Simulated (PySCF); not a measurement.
Compound: Pt(PH3)2(C2H4), C2H10P2Pt (singlet state).
Bonds: Pt1–P2, Pt1–P6, Pt1–C10, Pt1–C11, C10–C11. Hydrogens: H3, H4, H5 on P2; H7, H8, H9 on P6; H12, H13 on C10; H14, H15 on C11.

A GFN2-xTB structure with every atom displaced at random (by about 0.03 Å) was refined with PBE0-D3(BJ)/def2-SVP geometry optimisation, gas phase, def2 core potentials past Kr in PySCF. Values at the start:

```json
{"coordinate": "Pt1–P2", "start": "2.241 Å"}
{"coordinate": "Pt1–P6", "start": "2.427 Å"}
{"coordinate": "Pt1–C10", "start": "2.102 Å"}
{"coordinate": "P2–H3", "start": "1.384 Å"}
{"coordinate": "C10–C11", "start": "1.396 Å"}
{"coordinate": "C10–H12", "start": "1.068 Å"}
{"coordinate": "Pt1–C10–C11", "start": "68.0°"}
{"coordinate": "P2–Pt1–P6", "start": "104.7°"}
{"coordinate": "P2–Pt1–C10", "start": "152.2°"}
{"coordinate": "P2–Pt1–C11", "start": "112.9°"}
{"coordinate": "C10–Pt1–C11", "start": "39.3°"}
{"coordinate": "P2–Pt1–C10–C11", "start": "-2°"}
{"coordinate": "P2–Pt1–C11–C10", "start": "179°"}
```

Problem. How do these coordinates change at the PBE0-D3(BJ)/def2-SVP level?

Solution. 
```
    coordinate  PBE0-D3(BJ)/def2-SVP (Å or °)  change
        Pt1–P6                          2.298  -0.129
        Pt1–P2                          2.297  +0.056
         P2–H3                          1.426  +0.042
       C10–C11                          1.428  +0.032
       C10–H12                          1.096  +0.028
       Pt1–C10                          2.116  +0.014
    P2–Pt1–C11                          108.0    -4.9
    P2–Pt1–C10                          147.5    -4.7
   Pt1–C10–C11                           70.1    +2.1
   C10–Pt1–C11                           39.5    +0.2
     P2–Pt1–P6                          104.7     0.0
P2–Pt1–C10–C11                              0      +2
P2–Pt1–C11–C10                            180      +1
```

The energy falls by 0.514 eV over 8 energy and gradient evaluations, the largest force component goes from 0.0468 to 2.6e-04 Eh/bohr, and the atoms move by 0.091 Å rms after alignment. The bond that changes most is Pt1–P6 (ends: platinum bonded to 2 C and 2 P; phosphorus bonded to Pt and 3 H), which shortens by 0.129 Å. Bonds longer at the end by more than 0.005 Å: 12 of 15; shorter: 3. Rotational constants go from 1943, 1828, 968.8 to 1925, 1884, 981.5 MHz.

The run used 146 basis functions and 60 SCF cycles in all. Hardware: Arm Neoverse V2, one thread, on a shared host. Cost: 93 s of wall time, 0.55 GiB resident at most.

Stationary, but not proved a minimum.
